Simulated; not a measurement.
Reaction (formal exchange of groups at the Hf–F bond): `[OH][Hf]([OH])([F])[I]` + `OC(O)(O)Cl` → `[OH][Hf]([OH])([OH])[I]` + `OC(O)(F)Cl`

Isolated molecules relaxed with PBE0-D4/def2-TZVP; ΔE leaves out vibrations. CCSD(T)/CBS adds triple-zeta CCSD(T) − MP2 to the extrapolated MP2 energy (def2 sets, frozen cores). DFT in def2-TZVPP. B3LYP here is the variant with VWN-RPA as its local correlation; programs differ in this. Elements past krypton have def2 core potentials. For Hf, I outer-core shells are correlated without core-valence functions, which leaves a few kJ/mol of doubt a bond. Each species was taken in one conformer, which may not be the lowest.

```tsv
level	ΔE (kJ/mol)	difference from CCSD(T)/CBS
LDA (SPW92)	67.3	6.0
PBE-D4	70.4	9.1
PBE0-D4	66.6	5.3
B3LYP-D4	66.8	5.5
r2SCAN0-D4	66.6	5.3
CAM-B3LYP-D4	63.0	1.7
ωB97M-V	62.3	1.0
PBE	70.4	9.1
HF/def2-SVP	64.5	3.2
CCSD(T)/def2-SVP	62.9	1.6
CCSD/def2-TZVPP	58.5	-2.8
CCSD(T)/def2-TZVPP	60.1	-1.2
HF/def2-QZVPP	60.7	-0.6
HF/CBS(def2)	60.8	-0.5
MP2/CBS(def2)	61.9	0.6
CCSD/CBS(def2)	59.7	-1.6
CCSD(T)/CBS	61.3	0
```

What do rigid-rotor, harmonic-oscillator terms from PBE0-D4/def2-TZVP frequencies (298.15 K, 1 bar) make of the CCSD(T)/CBS value? (Estimate.)

The program gave: ΔZPE = -5.4 kJ/mol, ΔH = +57.1 kJ/mol, ΔS = 7 J/(mol·K), ΔG = +54.9 kJ/mol.

Largest T1 diagnostic among the species: 0.014.

Leaving LDA and LC-ωPBE aside and taking each functional with its dispersion term where it has one, the values, not all of them listed here, spread over 11.1 kJ/mol, from ωB97M-V to revPBE-D4. LDA lies −3.2 kJ/mol from PBE without D4. From PBE to PBE0 (25 % exact exchange), in def2-TZVPP and without D4, ΔE moves by −3.7 kJ/mol.

CCSD(T)/CBS has its own doubt, a few kJ/mol and more with outer-core shells, so smaller differences from it don't rank the levels.

Wall times of runs on species here (7 to 8 atoms): revPBE-D4/def2-TZVPP single point (4 runs), 1.1 to 2.5 s each; PBE0-D4/def2-TZVPP single point (4 runs), 1.6 to 3.7 s each; B3LYP-D4/def2-TZVPP single point (4 runs), 2.5 to 5.5 s each; B97M-V/def2-TZVPP single point (4 runs), 4.2 to 10 s each; MP2/def2-QZVPP single point (4 runs), 7.5 to 25 s each; CCSD(T)/def2-TZVPP single point (4 runs), 80 s to 5.5 min each. They ran on 2 to 4 threads of various Arm Neoverse and Intel Xeon processors. The hosts were shared, so the times are rough. The program was a development build.
